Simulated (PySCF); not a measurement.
PySCF input file for CH6ClFOSi2, SMILES C[SiH2][Si@](O)(F)Cl, PBE/def2-TZVP. Coordinates come from a B3LYP-D3(BJ)/def2-SVP optimisation. The structure was generated by enumeration; whether it is a known compound was not checked. One conformer was computed; it need not be the lowest.

```python
import numpy as np
from pyscf import gto, scf, dft, lo
from pyscf.data import radii
from pyscf.prop.polarizability import rks as pol

mol = gto.M(
    atom='''
    C     2.27945585    1.51658521   -0.22178343
    Si    1.78410487   -0.30292384   -0.23714746
    Si   -0.47289417   -0.41424318    0.32038483
    O    -0.68489542    0.13629414    1.86117976
    F    -1.11177662   -1.90407240    0.18697585
    Cl   -1.56532857    0.76757446   -1.00488502
    H     2.15913572    1.93594470    0.78916049
    H     1.63589181    2.08709110   -0.90930497
    H     3.32762984    1.64699754   -0.53259877
    H     2.58140845   -1.10512805    0.73572034
    H     1.94162972   -0.89867557   -1.59569782
    H    -1.58364191    0.27212985    2.18892248
    ''',
    basis='def2-TZVP',
    charge=0,
    spin=0,
    max_memory=1600,
    verbose=4,
)
mf = dft.RKS(mol, xc='pbe').density_fit(auxbasis='def2-universal-jkfit')
mf.grids.level = 3
mf.conv_tol = 1e-10
mf.max_cycle = 100
mf.kernel()
mf.analyze()

# [left out here: the lines that compute and print the populations, bond orders, multipoles, ESP charges and polarizability]
```

Program output:

```
[...]
MO #204 energy= 5.06262866557557   occ= 0
MO #205 energy= 5.07319533121235   occ= 0
MO #206 energy= 5.27600060142687   occ= 0
MO #207 energy= 5.30344564057976   occ= 0
MO #208 energy= 6.00519060371099   occ= 0
MO #209 energy= 6.06334260484939   occ= 0
MO #210 energy= 6.10714257031157   occ= 0
MO #211 energy= 6.12265121752428   occ= 0
MO #212 energy= 6.20735778293921   occ= 0
MO #213 energy= 6.2606497834985    occ= 0
MO #214 energy= 6.3146589981416    occ= 0
MO #215 energy= 6.34904105048136   occ= 0
MO #216 energy= 6.39850860370962   occ= 0
MO #217 energy= 6.43820840163859   occ= 0
MO #218 energy= 6.67353719775983   occ= 0
MO #219 energy= 6.72804835337538   occ= 0
MO #220 energy= 6.73180080022405   occ= 0
MO #221 energy= 6.74201516976682   occ= 0
MO #222 energy= 6.76022371632128   occ= 0
MO #223 energy= 6.79360366467881   occ= 0
MO #224 energy= 6.82353446909518   occ= 0
MO #225 energy= 6.87818843508622   occ= 0
MO #226 energy= 7.09910513873236   occ= 0
MO #227 energy= 8.16579377158219   occ= 0
MO #228 energy= 8.17811227531441   occ= 0
MO #229 energy= 8.4128594515376    occ= 0
MO #230 energy= 8.4287520027517    occ= 0
MO #231 energy= 8.58762406305013   occ= 0
MO #232 energy= 10.5579474301259   occ= 0
MO #233 energy= 10.5706544772531   occ= 0
MO #234 energy= 10.6622863441025   occ= 0
MO #235 energy= 10.8827367529491   occ= 0
MO #236 energy= 11.2940021876913   occ= 0
MO #237 energy= 21.8972882220013   occ= 0
MO #238 energy= 24.7644416161904   occ= 0
MO #239 energy= 43.1008588245707   occ= 0
MO #240 energy= 56.4535066480006   occ= 0
 ** Mulliken pop on meta-lowdin orthogonal AOs  **
 ** Mulliken pop  **
pop of  0 C 1s            1.99985
pop of  0 C 2s            1.07972
pop of  0 C 3s            0.00161
pop of  0 C 4s            0.00223
pop of  0 C 5s            0.00016
pop of  0 C 2px           1.14595
pop of  0 C 2py           1.18692
pop of  0 C 2pz           1.14538
pop of  0 C 3px           0.00172
pop of  0 C 3py           0.00140
pop of  0 C 3pz           0.00152
pop of  0 C 4px           0.00047
pop of  0 C 4py           0.00019
pop of  0 C 4pz           0.00031
pop of  0 C 3dxy          0.00029
pop of  0 C 3dyz          0.00014
pop of  0 C 3dz^2         0.00098
pop of  0 C 3dxz          0.00084
pop of  0 C 3dx2-y2       0.00083
pop of  0 C 4dxy          0.00036
pop of  0 C 4dyz          0.00048
pop of  0 C 4dz^2         0.00008
pop of  0 C 4dxz          0.00006
pop of  0 C 4dx2-y2       0.00023
pop of  0 C 4f-3          0.00025
pop of  0 C 4f-2          0.00010
pop of  0 C 4f-1          0.00058
pop of  0 C 4f+0          0.00042
pop of  0 C 4f+1          0.00016
pop of  0 C 4f+2          0.00018
pop of  0 C 4f+3          0.00048
pop of  1 Si 1s           1.99998
pop of  1 Si 2s           1.99956
pop of  1 Si 3s           1.10541
pop of  1 Si 4s           0.00285
pop of  1 Si 5s           0.00031
pop of  1 Si 2px          1.99978
pop of  1 Si 2py          1.99979
pop of  1 Si 2pz          1.99978
pop of  1 Si 3px          0.87213
pop of  1 Si 3py          0.76255
pop of  1 Si 3pz          0.87435
pop of  1 Si 4px          0.00728
pop of  1 Si 4py          0.00726
pop of  1 Si 4pz          0.00769
pop of  1 Si 5px          0.00044
pop of  1 Si 5py          0.00075
pop of  1 Si 5pz          0.00039
pop of  1 Si 6px          0.00004
pop of  1 Si 6py          0.00012
pop of  1 Si 6pz          0.00007
pop of  1 Si 3dxy         0.00274
pop of  1 Si 3dyz         0.00594
pop of  1 Si 3dz^2        0.00602
pop of  1 Si 3dxz         0.00393
pop of  1 Si 3dx2-y2      0.00884
pop of  1 Si 4dxy         0.00175
pop of  1 Si 4dyz         0.00190
pop of  1 Si 4dz^2        0.00121
pop of  1 Si 4dxz         0.00126
pop of  1 Si 4dx2-y2      0.00096
pop of  1 Si 4f-3         0.00049
pop of  1 Si 4f-2         0.00029
pop of  1 Si 4f-1         0.00067
pop of  1 Si 4f+0         0.00056
pop of  1 Si 4f+1         0.00048
pop of  1 Si 4f+2         0.00029
pop of  1 Si 4f+3         0.00083
pop of  2 Si 1s           1.99998
pop of  2 Si 2s           1.99959
pop of  2 Si 3s           0.96471
pop of  2 Si 4s           0.00794
pop of  2 Si 5s           0.00050
pop of  2 Si 2px          1.99981
pop of  2 Si 2py          1.99980
pop of  2 Si 2pz          1.99980
pop of  2 Si 3px          0.76326
pop of  2 Si 3py          0.49172
pop of  2 Si 3pz          0.53394
pop of  2 Si 4px          0.01391
pop of  2 Si 4py          0.01263
pop of  2 Si 4pz          0.01135
pop of  2 Si 5px          0.00044
pop of  2 Si 5py          0.00204
pop of  2 Si 5pz          0.00201
pop of  2 Si 6px          0.00007
pop of  2 Si 6py          0.00018
pop of  2 Si 6pz          0.00020
pop of  2 Si 3dxy         0.01015
pop of  2 Si 3dyz         0.01735
pop of  2 Si 3dz^2        0.01372
pop of  2 Si 3dxz         0.01041
pop of  2 Si 3dx2-y2      0.01907
pop of  2 Si 4dxy         0.00358
pop of  2 Si 4dyz         0.00374
pop of  2 Si 4dz^2        0.00386
pop of  2 Si 4dxz         0.00275
pop of  2 Si 4dx2-y2      0.00319
pop of  2 Si 4f-3         0.00114
pop of  2 Si 4f-2         0.00039
pop of  2 Si 4f-1         0.00113
pop of  2 Si 4f+0         0.00139
pop of  2 Si 4f+1         0.00060
pop of  2 Si 4f+2         0.00110
pop of  2 Si 4f+3         0.00091
pop of  3 O 1s            1.99993
pop of  3 O 2s            1.63836
pop of  3 O 3s            0.00311
pop of  3 O 4s            0.00116
pop of  3 O 5s            0.00012
pop of  3 O 2px           1.55400
pop of  3 O 2py           1.83286
pop of  3 O 2pz           1.65458
pop of  3 O 3px           0.00409
pop of  3 O 3py           0.00456
pop of  3 O 3pz           0.00430
pop of  3 O 4px           0.00042
pop of  3 O 4py           0.00039
pop of  3 O 4pz           0.00124
pop of  3 O 3dxy          0.00093
pop of  3 O 3dyz          0.00234
pop of  3 O 3dz^2         0.00365
pop of  3 O 3dxz          0.00183
pop of  3 O 3dx2-y2       0.00315
pop of  3 O 4dxy          0.00007
pop of  3 O 4dyz          0.00040
pop of  3 O 4dz^2         0.00051
pop of  3 O 4dxz          0.00023
pop of  3 O 4dx2-y2       0.00023
pop of  3 O 4f-3          0.00010
pop of  3 O 4f-2          0.00011
pop of  3 O 4f-1          0.00020
pop of  3 O 4f+0          0.00027
pop of  3 O 4f+1          0.00010
pop of  3 O 4f+2          0.00027
pop of  3 O 4f+3          0.00022
pop of  4 F 1s            1.99995
pop of  4 F 2s            1.85262
pop of  4 F 3s            0.00285
pop of  4 F 4s            0.00053
pop of  4 F 5s            0.00008
pop of  4 F 2px           1.89496
pop of  4 F 2py           1.79582
pop of  4 F 2pz           1.91257
pop of  4 F 3px           0.00300
pop of  4 F 3py           0.00082
pop of  4 F 3pz           0.00200
pop of  4 F 4px           0.00025
pop of  4 F 4py           0.00100
pop of  4 F 4pz           0.00015
pop of  4 F 3dxy          0.00259
pop of  4 F 3dyz          0.00158
pop of  4 F 3dz^2         0.00115
pop of  4 F 3dxz          0.00032
pop of  4 F 3dx2-y2       0.00249
pop of  4 F 4dxy          0.00049
pop of  4 F 4dyz          0.00027
pop of  4 F 4dz^2         0.00023
pop of  4 F 4dxz          0.00006
pop of  4 F 4dx2-y2       0.00045
pop of  4 F 4f-3          0.00006
pop of  4 F 4f-2          0.00002
pop of  4 F 4f-1          0.00005
pop of  4 F 4f+0          0.00002
pop of  4 F 4f+1          0.00001
pop of  4 F 4f+2          0.00002
pop of  4 F 4f+3          0.00009
pop of  5 Cl 1s           1.99999
pop of  5 Cl 2s           1.99963
pop of  5 Cl 3s           1.87080
pop of  5 Cl 4s           0.00174
pop of  5 Cl 5s           0.00022
pop of  5 Cl 2px          1.99989
pop of  5 Cl 2py          1.99989
pop of  5 Cl 2pz          1.99988
pop of  5 Cl 3px          1.82164
pop of  5 Cl 3py          1.80157
pop of  5 Cl 3pz          1.77772
pop of  5 Cl 4px          0.00228
pop of  5 Cl 4py          0.00119
pop of  5 Cl 4pz          0.00153
pop of  5 Cl 5px          0.00027
pop of  5 Cl 5py          0.00032
pop of  5 Cl 5pz          0.00039
pop of  5 Cl 6px          0.00016
pop of  5 Cl 6py          0.00010
pop of  5 Cl 6pz          0.00011
pop of  5 Cl 3dxy         0.00395
pop of  5 Cl 3dyz         0.00531
pop of  5 Cl 3dz^2        0.00306
pop of  5 Cl 3dxz         0.00451
pop of  5 Cl 3dx2-y2      0.00228
pop of  5 Cl 4dxy         0.00032
pop of  5 Cl 4dyz         0.00035
pop of  5 Cl 4dz^2        0.00035
pop of  5 Cl 4dxz         0.00034
pop of  5 Cl 4dx2-y2      0.00028
pop of  5 Cl 4f-3         0.00015
pop of  5 Cl 4f-2         0.00053
pop of  5 Cl 4f-1         0.00026
pop of  5 Cl 4f+0         0.00020
pop of  5 Cl 4f+1         0.00020
pop of  5 Cl 4f+2         0.00020
pop of  5 Cl 4f+3         0.00016
pop of  6 H 1s            0.85353
pop of  6 H 2s            0.00395
pop of  6 H 3s            0.00248
pop of  6 H 2px           0.00004
pop of  6 H 2py           0.00020
pop of  6 H 2pz           0.00043
pop of  7 H 1s            0.85301
pop of  7 H 2s            0.00394
pop of  7 H 3s            0.00251
pop of  7 H 2px           0.00020
pop of  7 H 2py           0.00026
pop of  7 H 2pz           0.00021
pop of  8 H 1s            0.85547
pop of  8 H 2s            0.00385
pop of  8 H 3s            0.00241
pop of  8 H 2px           0.00045
pop of  8 H 2py           0.00014
pop of  8 H 2pz           0.00006
pop of  9 H 1s            1.05771
pop of  9 H 2s            0.00327
pop of  9 H 3s            0.00054
pop of  9 H 2px           0.00092
pop of  9 H 2py           0.00086
pop of  9 H 2pz           0.00133
pop of  10 H 1s           1.05759
pop of  10 H 2s           0.00328
pop of  10 H 3s           0.00053
pop of  10 H 2px          0.00006
pop of  10 H 2py          0.00048
pop of  10 H 2pz          0.00258
pop of  11 H 1s           0.62780
pop of  11 H 2s           0.00713
pop of  11 H 3s           0.00633
pop of  11 H 2px          0.00089
pop of  11 H 2py          0.00145
pop of  11 H 2pz          0.00111
 [note: PySCF takes these on meta-Lowdin orbitals]
 ** Mulliken atomic charges  **
charge of    0C =     -0.57390
charge of    1Si =      0.32131
charge of    2Si =      1.10162
charge of    3O =     -0.71376
charge of    4F =     -0.47652
charge of    5Cl =     -0.30175
charge of    6H =      0.13938
charge of    7H =      0.13986
charge of    8H =      0.13761
charge of    9H =     -0.06464
charge of   10H =     -0.06450
charge of   11H =      0.35529
Dipole moment(X, Y, Z, Debye):  0.81160,  1.28963,  0.78975
Mulliken charges [-0.4692  0.0583  0.6372 -0.4647 -0.2663 -0.2302  0.1471  0.1466  0.1427
 -0.0115 -0.0073  0.3173] spin [0. 0. 0. 0. 0. 0. 0. 0. 0. 0. 0. 0.]
lowdin charges [-0.4683  0.1592 -0.3959 -0.0863  0.0168  0.2162  0.1368  0.136   0.1329
 -0.0154 -0.0127  0.1808] spin [0. 0. 0. 0. 0. 0. 0. 0. 0. 0. 0. 0.]
meta_lowdin charges [-0.5739  0.3213  1.1016 -0.7138 -0.4765 -0.3017  0.1394  0.1399  0.1376
 -0.0646 -0.0645  0.3553] spin [0. 0. 0. 0. 0. 0. 0. 0. 0. 0. 0. 0.]
IAO charges [-0.7091  0.418   1.1983 -0.7622 -0.5121 -0.3254  0.168   0.1683  0.1657
 -0.0906 -0.0907  0.372 ] spin [0. 0. 0. 0. 0. 0. 0. 0. 0. 0. 0. 0.]
bond order C1-Si2: Mayer 1.015, Wiberg (Lowdin) 1.266
bond order C1-Si3: Mayer 0.025, Wiberg (Lowdin) 0.102
bond order Si2-Si3: Mayer 0.918, Wiberg (Lowdin) 1.028
bond order Si3-O4: Mayer 1.270, Wiberg (Lowdin) 1.732
bond order Si3-F5: Mayer 1.149, Wiberg (Lowdin) 1.716
bond order Si3-Cl6: Mayer 1.127, Wiberg (Lowdin) 1.774
bond order C1-H7: Mayer 0.943, Wiberg (Lowdin) 0.899
bond order C1-H8: Mayer 0.941, Wiberg (Lowdin) 0.897
bond order C1-H9: Mayer 0.938, Wiberg (Lowdin) 0.899
bond order Si2-H10: Mayer 0.929, Wiberg (Lowdin) 0.916
bond order Si2-H11: Mayer 0.935, Wiberg (Lowdin) 0.914
bond order Si3-H12: Mayer 0.036, Wiberg (Lowdin) 0.111
bond order O4-H12: Mayer 0.869, Wiberg (Lowdin) 1.007
dipole / D [0.8116 1.2896 0.7898] traceless quadrupole (Buckingham) / D A [[ 4.9001 -0.2054 -6.8925]
 [-0.2054 -4.8771  0.6947]
 [-6.8925  0.6947 -0.023 ]]
ESP charges [-0.6436  0.4222  0.3685 -0.5731 -0.2188 -0.1558  0.187   0.1672  0.1838
 -0.0773 -0.0982  0.4381]
Isotropic polarizability 81.7466144694
Polarizability anisotropy 15.7610621466
 [note: both in bohr^3; this anisotropy uses only the diagonal elements in the input axes, and the rotation-invariant one, with the off-diagonal elements, is larger]
```

The calculation finished and met its thresholds.

Cost: around 90 core-seconds (rough).
